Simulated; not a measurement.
Fl5+, 109 electrons, occupied as [Rn] 5f(5/2: 6, 7/2: 7) 6d10 (not the ground configuration). Calculated with a radial shooting solver on a logarithmic mesh with Libxc functionals: Dirac Kohn-Sham, BLYP, spin-unpolarised, spherical densities, finite nucleus; Fermi nuclear charge, rms radius 6.1 fm (estimated from 0.836 A^(1/3) + 0.57 fm).

Radial electron density D(r) = 4 pi r^2 rho(r):

r (bohr),D(r) (e/bohr)
0.002213,157.6
0.002576,172.4
0.002976,185.3
0.003436,196.5
0.004,205.6
0.00462,211.0
0.005336,212.7
0.006212,210.2
0.007174,204.3
0.008351,195.3
0.009645,186.1
0.01114,178.6
0.01297,175.1
0.01498,177.9
0.01743,188.1
0.02013,202.7
0.02325,218.2
0.02707,229.7
0.03126,231.3
0.0361,222.6
0.04203,207.0
0.04854,195.1
0.05651,195.2
0.06526,209.3
0.07537,228.2
0.08774,236.9
0.1013,223.9
0.117,195.5
0.1362,170.0
0.1573,166.8
0.1832,180.4
0.2115,185.9
0.2443,166.4
0.2844,125.8
0.3285,92.06
0.3824,77.94
0.4416,78.51
0.51,77.20
0.5937,66.21
0.6857,51.26
0.7919,38.59
0.9219,29.89
1.065,24.20
1.239,18.64
1.431,13.26
1.653,8.333
1.924,4.354
2.223,1.977
2.567,0.7383
2.988,0.2042
3.451,0.04569
4.018,0.006525
4.64,0.0006960

D(r) has 5 maxima, at r = 0.00529, 0.0298, 0.0864, 0.205, 0.467 bohr, and minima at 0.0131, 0.0522, 0.149, 0.401 bohr, inside which lie 2.28, 10.46, 30.20, 63.70 electrons.

Timing: the calculation behind this needed 0.26 s (wall time) on one thread (processor not recorded).
